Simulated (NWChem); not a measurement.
```csv
,SMILES,formula,geometry optimised at
A,[F][GeH],"GeHF, singlet",PBE0/def2-SVP
B,[F][PbH],"PbHF, singlet",PBE0/def2-SVP
C,[F][La]([F])[F],LaF3,PBE0/def2-SVP
D,[F][Y]([F])[F],YF3,PBE0/def2-SVP
```

Rank by vertical ionisation energy (ΔSCF), lowest first, as NWChem gives it at CAM-B3LYP/def2-SVP; def2 core potentials past Kr.

B (9.47 eV), A (9.86 eV), C (12.30 eV), D (13.19 eV)
